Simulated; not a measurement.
`C#[C][In]([F])[Cl]` + `O=C/C=C\O` → `[F][In-]1([Cl])[O]C=CC=[O+]1` + `C#C` at 700 K and 1 bar (ligand exchange at the In–C bond).

Isolated molecules relaxed with PBE0-D4/def2-TZVP; ΔE leaves out vibrations. CCSD(T)/CBS adds triple-zeta CCSD(T) − MP2 to the extrapolated MP2 energy (def2 sets, frozen cores). This one scheme is used for every species. def2 core potentials past Kr. For In outer-core shells are correlated without core-valence functions, which leaves a few kJ/mol of doubt a bond. Each species was taken in one conformer, which may not be the lowest.

```
                       species  CCSD(T)/CBS energy (Eh)  H − E (kJ/mol)  S (J/(mol·K))
          `C#[C][In]([F])[Cl]`               -826.10583           119.2          455.3
                   `O=C/C=C\O`               -266.88308           235.0          375.8
`[F][In-]1([Cl])[O]C=CC=[O+]1`              -1015.80509           254.2          558.1
                         `C#C`                -77.22717           102.1          244.4
```

H − E and S are ideal-gas, rigid-rotor, harmonic terms from PBE0-D4/def2-TZVP, for one conformer and one mirror image of each species. 1 Eh = 2625.50 kJ/mol, R = 8.31446 J/(mol·K).

Problem. By hand: ΔE, ΔH, ΔS and ΔG.

Solution. ΔE = (-1015.80509) + (-77.22717) − (-826.10583) − (-266.88308) = -0.04335 Eh = -113.8 kJ/mol. Δ(H − E) = 254.2 + 102.1 − 119.2 − 235.0 = 2.1, so ΔH = -111.7 kJ/mol. ΔS = 558.1 + 244.4 − 455.3 − 375.8 = -28.6 J/(mol·K). ΔG = -111.7 − 700 × (-28.6)/1000 = -91.7 kJ/mol.

Problem. By hand: the equilibrium constant, and the temperature at which ΔG would vanish if ΔH and ΔS stayed fixed.

Solution. log₁₀ K = −ΔG/(RT ln 10) = 6.8. ΔG = 0 at ΔH/ΔS = 3906 K, far beyond where these terms or the molecules hold.

ΔH outweighs TΔS. A doubt of 5 kJ/mol in ΔE shifts log₁₀ K by 0.4 here. Other conformers and mirror images would add mixing entropy, several J/(mol·K) or more a flexible species. Modes under 60 cm⁻¹, often nearly free rotors, make the harmonic entropy too high. These are equilibria of isolated gas molecules and say nothing of rates. Largest T1 diagnostic: 0.018 (customary marks: 0.02 for closed shells, 0.045 for open ones).

Wall-clock times of runs on species here (4 to 11 atoms): PBE0-D4/def2-TZVP relaxation (4 runs), 2.4 to 47 s each on 2 to 4 threads, plus one NVIDIA H100 GPU for one of the runs; PBE0-D4/def2-TZVP vibrational analysis (4 runs), 6 s to 2.3 min each on 2 to 4 threads, plus one NVIDIA H100 GPU for one of the runs. The processor was AMD EPYC 7R13 (where recorded). Some hosts and some GPUs were shared, so the times are rough. The program was a development build.
